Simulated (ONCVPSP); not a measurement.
# PBE ONCV dataset for protactinium, scalar-relativistic all-electron reference.

ONCVPSP 4.0.1 input, shortened (lines: element, Z, core and valence counts, functional; n l f; lmax; l rc ep ncon nbas qcut; lloc lpopt rc5 dvloc0; l nproj debl; icmod fcfact rcfact), PBE, scalar-relativistic:

```
  Pa 91.00   13    5        4      upf
    1    0    2.00
    2    0    2.00
    2    1    6.00
    3    0    2.00
    3    1    6.00
    3    2   10.00
    4    0    2.00
    4    1    6.00
    4    2   10.00
    4    3   14.00
    5    0    2.00
    5    1    6.00
    5    2   10.00
    5    3    2.00
    6    0    2.00
    6    1    6.00
    6    2    1.00
    7    0    2.00
    3
    0    2.60    0.00    4    8    4.50
    1    2.70    0.00    3    8    4.40
    2    4.00    0.00    4    9    4.60
    3    1.65    0.00    4    8   10.90
    3    5    1.65    0.00
    0    2    3.90
    1    3    0.80
    2    1    1.10
    3    0    1.00
    3    2.25    1.35
```

In the p channel the program set the typed energies aside and used -0.823, 0.250, 1.050 Ha.

Poles of the logarithmic derivatives, all-electron (AE) and pseudo (PS). Narrow ghost or core levels that the grid stepped over were put in at their known energies. s: poles at -1.6, 2.3 (AE) and -1.6, 2.2 (PS) Ha. p: poles at -0.6, 3.1 (AE) and -0.6, 3.1 (PS) Ha. d: poles at 0.1, 1.5, 3.8 (AE) and -0.4, 0.1, 1.5, 3.8 (PS) Ha. f: poles at 1.0 (AE) and 1.0 (PS) Ha. Test radii: s 2.64, p 2.74, d 4.06, f 1.68 bohr.

* Cutoffs needed: 42 Ha and 48 Ha (the cutoffs (Ha) at which the residual kinetic energy of the hardest occupied pseudo-wave falls to 1 and 0.1 mHa per electron)
* Ghost test: ghosts flagged at negative energy: s at -148.2 eV, d at -10.1 eV; GHOST(+) flagged for p at 24.3 eV; a true bound ghost makes a file unfit for plane-wave use
* Configuration tests: 2 of 4 tests not solved or not reliable
* rms error of d²Exc/dni dnj: 5.58 mHa without and 2.55 mHa with the model core

The ONCVPSP run behind this took 6.2 s of wall time on one thread (processor not recorded).
